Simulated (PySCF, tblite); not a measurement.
Species: C₅H₁₁O₄P.
SMILES with atom numbers: `[CH3:1][CH2:2][O:3][P@@:4]1(=[O:5])[O:6][CH2:7][C@H:8]([CH3:9])[O:10]1` (hydrogens: H11, H12, H13 on C1; H14, H15 on C2; H16, H17 on C7; H18 on C8; H19, H20, H21 on C9)

Structure optimised with GFN2-xTB, isolated species.

Q: List the bond lengths, angles and torsions at this level.

A: 
```csv
bond,length (pm)
C1–C2,151.8
C2–O3,142.2
O3–P4,160.2
P4=O5,145.3
P4–O6,160.5
O6–C7,141.2
C7–C8,154.1
C8–C9,152.2
C8–O10,141.5
P4–O10,162.1
"C1–H11, C1–H12, C1–H13",108.8
C2–H14,109.4
C2–H15,109.3
C7–H16,109.1
C7–H17,109.4
C8–H18,109.5
"C9–H19, C9–H20, C9–H21",108.7
```

Bonds in one row agree within 1 pm and their mean is given. A selection of angles:
```csv
angle,degrees
C2–C1–H11,110.5
H11–C1–H12,109.3
C1–C2–O3,111.1
C1–C2–H14,109.9
C1–C2–H15,111.7
O3–C2–H14,108.8
O3–C2–H15,105.4
H14–C2–H15,109.8
C2–O3–P4,117.0
O3–P4–O5,114.9
O3–P4–O6,102.6
O3–P4–O10,104.6
O5–P4–O6,117.9
O5–P4–O10,117.3
O6–P4–O10,96.9
P4–O6–C7,109.6
O6–C7–C8,105.5
O6–C7–H16,108.2
O6–C7–H17,109.7
C8–C7–H16,112.4
C8–C7–H17,110.7
H16–C7–H17,110.1
C7–C8–C9,111.5
C7–C8–O10,105.2
C7–C8–H18,111.4
C9–C8–O10,109.7
C9–C8–H18,111.0
O10–C8–H18,107.8
C8–C9–H19,110.4
H19–C9–H20,109.3
P4–O10–C8,111.5
```

Dihedral angles: C1–C2–O3–P4 73° (synclinal); C2–O3–P4–O5 29° (synperiplanar); O3–P4–O6–C7 87° (synclinal); P4–O6–C7–C8 33° (synclinal); O6–C7–C8–C9 86° (synclinal); C7–C8–O10–P4 20° (synperiplanar); O3–P4–O10–C8 -106° (anticlinal).

O6 (oxygen bonded to C and P) is bent (angle 109.6°). P4 (phosphoryl phosphorus) has angles from 96.9° to 117.9°. The 3 C–C bonds span 1.518 Å (C1–C2, drawn single) to 1.541 Å (C7–C8, drawn single), a spread of 0.023 Å. The 4 O–P bonds span 1.453 Å (P4=O5, drawn double) to 1.621 Å (P4–O10, drawn single), a spread of 0.168 Å. Of the pairs four or more bonds apart, O5···H14 is among the closest relative to their van der Waals radii: 2.52 Å, 92 % of the sum of Bondi's values. O3 (oxygen bonded to C and P) is bent (angle 117.0°). The 5-membered ring P4–O6–C7–C8–O10 has internal angles of 96.9° to 111.5°; it is puckered, 0.14 Å rms from its mean plane, widest ring torsion 33°.

Point group: C1 (no symmetry element, even within 0.4 Å). Its GFN2-xTB frequencies are all real (lowest 36 cm⁻¹). The numbers are those of one conformer.

These are computed values.

One of the runs behind this, the PBE0/pcSseg-1 NMR shielding run (21 atoms in its input), took 58 s of wall time on one thread (processor not recorded).
